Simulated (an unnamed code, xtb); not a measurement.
One start relaxed at several levels (xtb for GFN2-xTB, else the unnamed code in def2-TZVP; the unnamed code runs restricted): CH9NSi2 (intended: SMILES CN[SiH2][SiH3]), every atom displaced at random, sigma 0.30 A.

```xyz
13

C     -0.7477    -1.1028     1.0170
N      0.4286    -1.4571     0.5289
Si     0.8750     0.0263     0.0771
Si    -0.1684     1.1896    -1.5760
H     -1.1927    -2.1710     0.7501
H     -0.7156    -0.8914     2.5569
H     -1.9033    -0.7464     0.2615
H      0.4473    -2.0857     0.9557
H      2.0318     0.3592    -0.9019
H      1.4920     1.5400     1.5668
H      0.7711     2.4638    -1.7356
H     -1.4450     1.7769    -1.0269
H      0.1268     1.0986    -2.4735
```
Charge 0, spin multiplicity 1.

Bonds are judged by distance (1.2 times the sum of covalent radii, 1.32 for bridging hydrogen, 1.5 where pieces are held stiffly; atoms across a flat four-ring of two O, N, S or halogen bridges, and doubly bridged s-block atoms, are not joined).

```tsv
level	first stationary point	lowering from it (kcal/mol)	final structure	point group	C–N bonds (Å)	N–Si bonds (Å)	Si–Si bonds (Å)	lowest mode (cm⁻¹)	rough cost (core-s, shared machine)
GFN2-xTB	minimum	0.0	same bonds	C1	1.442	1.724	2.304	63	-
PBE	minimum	0.0	same bonds	C1	1.459	1.736	2.356	66	500
PBE0	minimum	0.0	same bonds	C1	1.447	1.721	2.348	66	800
```

GFN2-xTB: Another start of this set ends 5.33 kcal/mol lower at this level ([SiH3]CN[SiH3]; C1).
